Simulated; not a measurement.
Results of a calculation; reference values are marked as such.
All-electron atom: Lu23+ in [Kr] 4d10 4f2. Level of theory: Dirac Kohn-Sham, PBE, spin-unpolarised, spherical densities, finite nucleus; open shells are shared between the two j in proportion to 2j + 1; Fermi nuclear charge, rms radius 5.37 fm (a radial shooting solver on a logarithmic mesh with Libxc functionals).

Normalised radial functions P(r) = r R(r) (large component), r in bohr:

```
   r/bohr * 4p3/2, o 4d5/2 (the largest magnitude, 1.69, reaches the edge; | marks zero, & curves that meet)
 0.002731                             &
   0.0035                             &
 0.004485                             o*
 0.005701                             o*
 0.007306                             o *
 0.009362                             o *
    0.012                             o  *
  0.01537                             o    *
  0.01954                             |o    *
  0.02504                             |o      *
  0.03209                             | o       *
  0.04113                             |   o      *
  0.05228                             |     o   *
    0.067                             |      * o
  0.08585                             *            o
     0.11                     *       |              o
   0.1399              *              |              o
   0.1792              *              |         o
   0.2297                       *     o
   0.2943                o            |        *
   0.3741      o                      |                      *
   0.4794   o                         |                          *
   0.6144        o                    |                    *
   0.7873                 o           |         *
    1.001                        o    |  *
    1.283                            o|*
    1.644                             &
```

4p3/2: eigenvalue -989.11 eV, 2 radial nodes at r = 0.0862, 0.255 bohr, <r> = 0.485 bohr, 90 % of the charge inside 0.697 bohr. 4d5/2: eigenvalue -827.99 eV, 1 radial node at r = 0.231 bohr, <r> = 0.495 bohr, 90 % of the charge inside 0.727 bohr.

Timing: the run behind this took 0.09 s of wall time on one thread (processor not recorded).
